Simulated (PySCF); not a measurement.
# MgAt: from constants to spectrum

UHF constants of MgAt, ²Σ⁺ (doublet), unpaired electrons σ ↑ (PySCF, scalar-relativistic core potentials, basis sets Mg aug-cc-pVDZ, At aug-cc-pVDZ-PP with ECP60; masses 23.9850 and 209.9871 u):

```
ωe            : 285.8 cm⁻¹
ωexe          : 0.902 cm⁻¹
Be            : 0.1071 cm⁻¹
αe            : 0.000497 cm⁻¹
De to Mg + At : 1.70 eV
```

Problem. What force constant and bond length do these constants imply?

Solution. Reduced mass μred = 21.526 u; k = 5.8918×10⁻⁷·μred·ωe² (u, cm⁻¹, mdyn/Å) = 1.04 mdyn/Å; Re = √(16.8576/(μred·Be)) (u, cm⁻¹, Å) = 2.704 Å.

Problem. Estimate the centrifugal constant D from the Kratzer relation and find the Dunham coefficient a1.

Solution. D = 4Be³/ωe² = 6.02e-08 cm⁻¹; a1 = −1 − αeωe/(6Be²) = -3.06.

These are scalar-relativistic numbers at best; spin–orbit coupling would shift them, the dissociation energy most. Hartree–Fock leaves out correlation, which carries a large part of most bond energies and some tenths to 1 eV of ionisation energies. The state was picked by a PBE0 search and need not be the measured ground state.
